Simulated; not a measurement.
Ba3+, configuration [Kr] 4d10 5p5 4f2 (not the ground configuration).

Method: Dirac Kohn-Sham, PBE, spin-unpolarised, spherical densities, finite nucleus; open shells are shared between the two j in proportion to 2j + 1; Fermi nuclear charge, rms radius 4.8378 fm; computed with a radial shooting solver on a logarithmic mesh with Libxc functionals.

Energy parts (hartree):
total: -8134.4366
kinetic: 8682.4165
electron-nucleus: -19740.5672
Hartree: 3121.3662
exchange-correlation: -197.6520

Orbitals (lengths in bohr, moments of r in powers of bohr; <r^-3> diverges for s and p1/2; r(max) is where P^2 peaks; r(90%) holds 90 % of the orbital's charge):
orbital,occ.,eigenvalue (hartree),r(90%),r(max),<r>,<r^-3>,small-component weight
1s1/2,2,-1368.929,0.0461,0.01642,0.02558,-,4.28e-02
2s1/2,2,-216.9855,0.170,0.09302,0.1093,-,9.24e-03
2p1/2,2,-204.4593,0.151,0.07107,0.09192,-,9.27e-03
2p3/2,4,-190.4271,0.159,0.07614,0.09791,6296,8.75e-03
3s1/2,2,-46.38657,0.429,0.2665,0.2915,-,2.80e-03
3p1/2,2,-41.12708,0.423,0.2530,0.2814,-,2.74e-03
3p3/2,4,-38.41264,0.440,0.2641,0.2933,1248,2.59e-03
3d3/2,4,-29.18626,0.414,0.2132,0.2642,202.9,2.47e-03
3d5/2,6,-28.60715,0.419,0.2163,0.2680,185.8,2.43e-03
4s1/2,2,-9.71570,0.972,0.6260,0.6758,-,8.35e-04
4p1/2,2,-7.80782,1.02,0.6384,0.6994,-,7.70e-04
4p3/2,4,-7.24797,1.06,0.6627,0.7271,258.0,7.24e-04
4d3/2,4,-4.13658,1.21,0.6936,0.8008,33.75,5.80e-04
4d5/2,6,-4.04226,1.22,0.7017,0.8110,30.61,5.68e-04
5p1/2,1.66667,-1.58641,2.62,1.622,1.812,-,1.45e-04
5p3/2,3.33333,-1.50539,2.72,1.686,1.882,37.35,1.35e-04
4f5/2,0.857143,-0.74809,2.52,0.8509,1.427,2.465,2.23e-04
4f7/2,1.14286,-0.74176,2.55,0.8581,1.441,2.395,2.20e-04

The highest occupied level is 4f7/2 at -20.184 eV. The density falls to 0.001 e/bohr^3 at r = 3.70 bohr. The electron density at the nucleus is 3.225e+05 e/bohr^3. Summed over all electrons, <r^2> = 38.71 bohr^2, which gives a Langevin (diamagnetic) susceptibility term of -30.7 x 10^-6 cm^3/mol.

Cost: the run behind this took 0.18 s of wall time on one thread (processor not recorded).
